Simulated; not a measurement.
Values are calculated unless marked as measured or tabulated.
Nd I, 60 electrons, occupied as [Xe] 4f4 6s2. Code: a radial shooting solver on a logarithmic mesh with Libxc functionals. Model: Dirac Kohn-Sham, LDA (Slater exchange, Perdew-Wang correlation), spin-unpolarised, spherical densities, finite nucleus; open shells are shared between the two j in proportion to 2j + 1; Fermi nuclear charge, rms radius 4.9123 fm.

Unscreened Slater integrals over Kohn-Sham orbitals (hartree). Large and small components are both included.

\begin{tabular}{lr}
integral & value \\ \hline
F0(4f7/2,4f7/2) & 0.84852 \\
F2(4f7/2,4f7/2) & 0.38238 \\
F4(4f7/2,4f7/2) & 0.23619 \\
F6(4f7/2,4f7/2) & 0.16892 \\
F0(4f7/2,4f5/2) & 0.85607 \\
F2(4f7/2,4f5/2) & 0.38639 \\
F4(4f7/2,4f5/2) & 0.23877 \\
G2(4f7/2,4f5/2) & 0.38578 \\
G4(4f7/2,4f5/2) & 0.23841 \\
G6(4f7/2,4f5/2) & 0.17054 \\
F0(4f7/2,6s1/2) & 0.26700 \\
G3(4f7/2,6s1/2) & 0.012670 \\
F0(4f7/2,5p3/2) & 0.59294 \\
F2(4f7/2,5p3/2) & 0.21839 \\
G2(4f7/2,5p3/2) & 0.13254 \\
G4(4f7/2,5p3/2) & 0.098019 \\
F0(4f5/2,4f5/2) & 0.86375 \\
F2(4f5/2,4f5/2) & 0.39051 \\
F4(4f5/2,4f5/2) & 0.24142 \\
F0(4f5/2,6s1/2) & 0.26741 \\
G3(4f5/2,6s1/2) & 0.012122 \\
F0(4f5/2,5p3/2) & 0.59591 \\
F2(4f5/2,5p3/2) & 0.21782 \\
G2(4f5/2,5p3/2) & 0.13058 \\
G4(4f5/2,5p3/2) & 0.096869 \\
F0(6s1/2,6s1/2) & 0.20613 \\
F0(6s1/2,5p3/2) & 0.25829 \\
G1(6s1/2,5p3/2) & 0.019570 \\
F0(5p3/2,5p3/2) & 0.51170 \\
F2(5p3/2,5p3/2) & 0.27400 \\
\end{tabular}

The run behind this took 0.19 s of wall time on one thread (processor not recorded).
